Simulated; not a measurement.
Program: an electronic-structure code.

Input:

```yaml
accuracy: low
crystal:
  lattice:
    - [-2.29, -3.966396, 0.0]
    - [3.435, -1.983198, 0.0]
    - [0.0, 0.0, 7.17686]
  atoms:
    - { symbol: Be, position: [0.76934712, 0.49085944, -0.0289489] }
    - { symbol: Be, position: [0.54061179, 0.42489381, 0.23538574] }
    - { symbol: Be, position: [0.7306268, 0.58187846, 0.50225906] }
    - { symbol: Be, position: [0.5086951, 0.41901107, 0.74045376] }
    - { symbol: Be, position: [0.4988016, 0.01309952, -0.08513188] }
    - { symbol: Be, position: [0.2722736, 0.92464182, 0.25777746] }
    - { symbol: Be, position: [0.43752709, -0.08280189, 0.63723116] }
    - { symbol: Be, position: [0.10994046, 0.69097577, 0.75617502] }
    - { symbol: Be, position: [0.24492585, 0.43691045, 0.02321163] }
    - { symbol: Be, position: [-0.02294191, 0.31402729, 0.25248595] }
    - { symbol: Be, position: [0.22947839, 0.51550307, 0.48024065] }
    - { symbol: Be, position: [0.1571207, 0.21260272, 0.76750325] }
    - { symbol: Be, position: [-0.020282, 0.02255439, -0.02261868] }
    - { symbol: Be, position: [0.80792745, 0.79262768, 0.2130536] }
    - { symbol: Be, position: [0.08609729, 0.04095351, 0.50908556] }
    - { symbol: Be, position: [0.80530115, 0.96520268, 0.71518954] }
    - { symbol: Be, position: [0.58749852, 0.07458983, 0.43703817] }
basis:
  ecutwfc: 420.0
kpoints:
  mp_grid: { grid: [3, 3, 2] }
hamiltonian:
  xc: pbesol
scf:
  occupations: { method: fermi_dirac, width: 0.1 }
  lower_state_search: "off"
  max_iter: 74
md:
  timestep: 1
  n_steps: 25
  ensemble: langevin
  temperature: 2100.0
  initial_velocities: maxwell_boltzmann
  seed: 955577
  friction: 1.0
```

Command:

```bash
$ dft run input.yaml --threads 1 --pin off --max-ram 3072MiB --backend cpu --events-out ev --progress --plain --runs-dir out
```

Problem. What happens when this is run?

Solution. The program refused the input.

```
Error: YAML parse error: error: line 38 column 13: unknown variant `langevin`, expected one of nve, nve_milne, nvt_langevin, nvt_nose_hoover, npt_langevin
  --> <input>:38:13
   |
36 |   timestep: 1
37 |   n_steps: 25
38 |   ensemble: langevin
   |             ^ unknown variant `langevin`, expected one of nve, nve_milne, nvt_langevin, nvt_nose_hoover, npt_langevin
39 |   temperature: 2100.0
40 |   initial_velocities: maxwell_boltzmann
```

Run time: the PBEsol dynamics run behind this (17 atoms in its input) lasted 0.02 s of wall time on one thread of Intel Xeon 6975P-C (Granite Rapids). The host was shared with other jobs. The program was a development build.
